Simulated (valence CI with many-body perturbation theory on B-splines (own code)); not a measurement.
Values are calculated unless marked as measured or tabulated.
## Hyperfine factors and g values of Ac¹⁵⁺

Level of theory: configuration interaction combined with many-body perturbation theory (CI+MBPT): six valence electrons over a frozen Dirac-Fock core [Xe] 4f14, a basis of 7 s, 7 p, 8 d, 6 f, 4 g, 1 h functions for each j, with the one-electron correlation potential Σ1, the two-electron term Σ2, the three-electron term Σ3, Breit, model QED; selected CI, second order for the rest, scaled by the run's own slope (own B-spline code, finite nucleus).

No measured levels were compared; by estimate terms of the open shell hold to 2 to 4 % of their energy, and close levels can change places. Core correlation moves these levels by up to 2800 cm⁻¹, and in measured spectra 5 to 20 % of such shifts remained as error; rates that hang on mixing are uncertain with them. Not all symmetries were solved, so the list stops early. Among the levels kept, up to 680 cm⁻¹ of a level comes from second order outside the variational space, and about a tenth of that is noise between levels of different J, which matters for small intervals. Only levels of the ground parity were solved; by the run's estimate the other parity begins above the list, which can be wrong where configurations are misplaced.

A/g_I is the dipole constant over the nuclear g factor μ/I (μ in nuclear magnetons, uniformly magnetised nucleus), B/Q the quadrupole constant per barn. Both hold the static response of the core; the bare values leave it out. Large factors of s and p1/2 electrons are usually good to 5 to 10 %; those of open d and f shells near neutrality can be off by tens of per cent, and small factors of p3/2, d and f electrons come from cancelling terms and can be off by a factor of two or in sign, in half-filled shells by more. B is blank for J = 1/2, where it vanishes, and for nearly pure S terms. Energies count from the lowest level. Levels with J = 0 are left out.

Levels are named by their leading jj configuration (3d3/2^4 stands for four electrons in 3d with j = 3/2), which in mixed levels can hold well under half, so a name can repeat and another be missing.

```csv
Level,E (eV),g,A/g_I (MHz),A/g_I bare,B/Q (MHz/b),B/Q bare
(5d3/2^4 5d5/2^2) J=4,0.0000,1.303,1450,2920,6380,5660
(5d3/2^4 5d5/2^2) J=2,1.348,1.317,1360,2900,-3110,-2700
(5d3/2^3 5d5/2^3) J=3,5.644,1.399,-118,1660,282,227
(5d3/2^3 5d5/2^3) J=4,6.385,1.154,2640,3310,5670,5150
(5d3/2^3 5d5/2^3) J=1,6.524,1.349,1100,2820,-2230,-1900
```

Task: Take the isotope of mass number 227, with I = 3/2, μ = 1.1 μN and Q = 1.74 b. What is the hyperfine structure of (5d3/2^3 5d5/2^3) J=4?

Result: From the table A = 1930 MHz, B = 9860 MHz. Shifts from the centre of gravity in MHz: F = 5/2: -9630, F = 7/2: -9660, F = 9/2: -3350, F = 11/2: 14000.

Timing: the run behind this took 38 min on one thread of Intel Xeon at 2.3 GHz. The host was shared with other jobs.
